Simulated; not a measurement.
Reactions of C2H6F2OSi (`C[Si](F)(F)CO`).

Gas-phase electronic energies from the program, PBE0-D4/def2-TZVP geometries. CCSD(T)/CBS adds triple-zeta CCSD(T) − MP2 to the extrapolated MP2 energy (def2 sets, frozen cores). This one scheme is used for every species. DFT in def2-TZVPP. def2 core potentials past Kr. For Ge, I outer-core shells are correlated without core-valence functions, which leaves a few kJ/mol of doubt a bond. Scalar relativity is left out up to krypton. Each species was taken in one conformer, which may not be the lowest.

```csv
reaction,ωB97X-V (kJ/mol),HF/CBS(def2) (kJ/mol),PBE-D4 (kJ/mol),CCSD(T)/CBS(def2) (kJ/mol)
`C[Si](F)(F)CO` + `O[SiH](O)O` → `OC[Si](O)(O)O` + `C[SiH](F)F`,2,2,2,2
`C[Si](F)(F)CO` + `C=C(N)I` → `C=C(I)NC` + `OC[SiH](F)F`,80,76,80,81
`C[Si](F)(F)CO` + `O=CO` → `O=COCO` + `C[SiH](F)F`,23,12,31,26
`C[Si](F)(F)CO` + CH₃OH → `C[SiH](F)F` + `COCO`,16,4,22,20
`C[Si](F)(F)CO` + `[F][GeH2][SiH3]` → `C[SiH2][GeH2][F]` + `OC[SiH](F)F`,20,18,19,18
```

Largest T1 diagnostic: 0.016, for `O=CO`.

Wall times of runs on species here: PBE0-D4/def2-TZVP vibrational analysis (9 runs), 29 s to 4.2 min each. They ran on 2 to 4 threads of various AMD EPYC, Arm Neoverse and Intel Xeon processors (where recorded). Some shared hosts; development build.
